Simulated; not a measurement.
Numerical settings for the berkelium ion Bk2+, [Rn] 5f9. Method: scalar-relativistic Kohn-Sham, PBE, spin-unpolarised, spherical densities, finite nucleus; Fermi nuclear charge, rms radius 5.82 fm (estimated from 0.836 A^(1/3) + 0.57 fm); computed with a radial shooting solver on a logarithmic mesh with Libxc functionals. The defaults (mesh step 0.008 in ln r, mesh end at 40 bohr or more with all orbitals vanishing there, Anderson mixing 0.5 over 9 steps, residual threshold near 1e-9 with the energy settled to 1e-9 hartree or 1e-11 of itself, here a cap of 57 iterations) give E = -32047.433 hartree and 5f at -17.620 eV in 15 iterations. Run on one thread of a shared host, so times are rough (Arm Neoverse V1): 0.19 s of CPU time, 0.19 s wall, 15 iterations on 2299 mesh points. Changes against that run (0 stands for a change within the tolerance of the run):

| setting | iterations | converged | E (mhartree) | e(5f) (meV) | CPU (s) |
|---|---|---|---|---|---|
| mesh step in ln r 0.02 | 15 | yes | +0.00242 | 0 | 0.09 |
| mesh step in ln r 0.2 | 4 | no | diverged | - | 0.01 |
| mesh step in ln r 0.005 | 17 | yes | 0 | 0 | 0.31 |
| mesh end (bohr) 2 | 13 | level above zero | +1.25e+04 | +4.9e+04 | 0.13 |
| mesh end (bohr) 20 | 15 | yes | 0 | 0 | 0.18 |
| residual threshold 0.001 | 11 | yes | 0 | +2.64 | 0.15 |
| residual threshold 1e-16 | 57 | no | 0 | 0 | 0.33 |
| mixing 0.05 | 27 | yes | 0 | 0 | 0.31 |
| linear mixing, mixing 0.5 | 30 | yes | 0 | 0 | 0.3 |
| linear mixing, mixing 1 | 57 | no | +5.64e+05 | -1.4e+06 | 1.6 |
| mixing history 20 | 22 | yes | 0 | 0 | 0.25 |
| iteration cap 2 | 2 | no | +1.37e+03 | -2.56e+04 | 0.04 |

Settled on a wrong energy, with an occupied level pushed above zero by the early mesh end: mesh end (bohr) 2 (+12.5 hartree). Apart from these: no run marked as converged misses the energy by more than 1 mhartree. A mesh that ends early acts as a hard wall.
